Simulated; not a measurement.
Reactions of CH7ClSiSn, SMILES `C[SiH](Cl)[SnH3]`.

Calculated with an electronic-structure code (gas phase, PBE0-D4/def2-TZVP geometries, no zero-point term in ΔE). CBS: MP2 limit from def2 TZ/QZ plus the TZ coupled-cluster correction, frozen cores. This one scheme is used for every species. Functionals use def2-TZVPP. Elements past krypton have def2 core potentials. For Sn outer-core shells are correlated without core-valence functions, which leaves a few kJ/mol of doubt a bond. One conformer a species, not always the lowest. Close contacts that the SMILES don't draw, and that count in the energies: Cl···B 2.25 Å in `B[SiH2][SiH](C)Cl`.

```csv
reaction,CCSD(T)/CBS(def2) (eV)
`C[SiH](Cl)[SnH3]` + `N[SiH2]S[SiH](N)F` → `C[SiH2][SnH3]` + `N[Si@H](F)S[Si@@H](N)Cl`,?
`C[SiH](Cl)[SnH3]` + `C=N` → `C=N[SiH](C)Cl` + `[SnH4]`,-0.29
`C[SiH](Cl)[SnH3]` + `N=C=O` → `O=C=[N][SnH3]` + `C[SiH2]Cl`,?
`C[SiH](Cl)[SnH3]` + `O[Si]S` → `C[SiH](O)[SnH3]` + `S[Si]Cl`,0.06
`C[SiH](Cl)[SnH3]` + `N[SiH](O)F` → `C[SiH](F)[SnH3]` + `N[SiH](O)Cl`,0.22
`C[SiH](Cl)[SnH3]` + `CO[SiH](O)Cl` → `CO[SiH](Cl)OC` + `Cl[SiH2][SnH3]`,1.14
`C[SiH](Cl)[SnH3]` + H₂ → `[SnH4]` + `C[SiH2]Cl`,0.08
`C[SiH](Cl)[SnH3]` + `C[SiH2]N` → `C[SiH2][NH][SnH3]` + `C[SiH2]Cl`,0.16
`C[SiH](Cl)[SnH3]` + `B[SiH](O)F` → `B[SiH](F)OC` + `Cl[SiH2][SnH3]`,?
`C[SiH](Cl)[SnH3]` + `B[SiH2]CF` → `B[SiH2][SiH](C)Cl` + `F[CH2][SnH3]`,0.39
```

(1) Fill in the missing values. (An estimate is asked.)

Largest T1 diagnostic: 0.018, for `N=C=O`.

Answers

(1) The program gave: `C[SiH](Cl)[SnH3]` + `N[SiH2]S[SiH](N)F` → `C[SiH2][SnH3]` + `N[Si@H](F)S[Si@@H](N)Cl`: -0.05 eV; `C[SiH](Cl)[SnH3]` + `N=C=O` → `O=C=[N][SnH3]` + `C[SiH2]Cl`: -0.26 eV; `C[SiH](Cl)[SnH3]` + `B[SiH](O)F` → `B[SiH](F)OC` + `Cl[SiH2][SnH3]`: +1.08 eV.

Wall-clock times of runs on species here (2 to 13 atoms): PBE0-D4/def2-TZVPP single point (27 runs), 0.05 to 14 s each on 2 to 4 threads, plus one NVIDIA H100 GPU for 3 of the runs; PBE0-D4/def2-TZVP vibrational analysis (18 runs), 0.15 s to 3.2 min each on 2 to 4 threads. They ran on various AMD EPYC, Arm Neoverse and Intel Xeon processors (where recorded). Some hosts and some GPUs were shared with other jobs. The program was a development build.
